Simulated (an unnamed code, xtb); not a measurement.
Molecule: SnCl₃, charge -1, multiplicity 1. It need not be the lowest isomer of its formula. SMILES: [Cl][Sn-]([Cl])[Cl]

Atoms: Sn1, Cl2, Cl3, Cl4. Bonds: Sn1-Cl2, Sn1-Cl3, Sn1-Cl4.

Optimised bond lengths (Å) and angles (degrees) at several levels: GFN-FF with xtb; GFN1-xTB with xtb; GFN2-xTB with xtb; B3LYP-D3(BJ)/def2-TZVP with the unnamed code.

```
coordinate   GFN-FF  GFN1-xTB  GFN2-xTB  B3LYP-D3(BJ)/def2-TZVP
-----------  ------  --------  --------  ----------------------
Sn1-Cl2       2.382     2.512     2.493                       …
Cl2-Sn1-Cl3    98.3     100.1     100.6                       …
```

Q: Complete the blanks.

A: 
- Sn1-Cl2, B3LYP-D3(BJ)/def2-TZVP: 2.502
- Cl2-Sn1-Cl3, B3LYP-D3(BJ)/def2-TZVP: 97.8
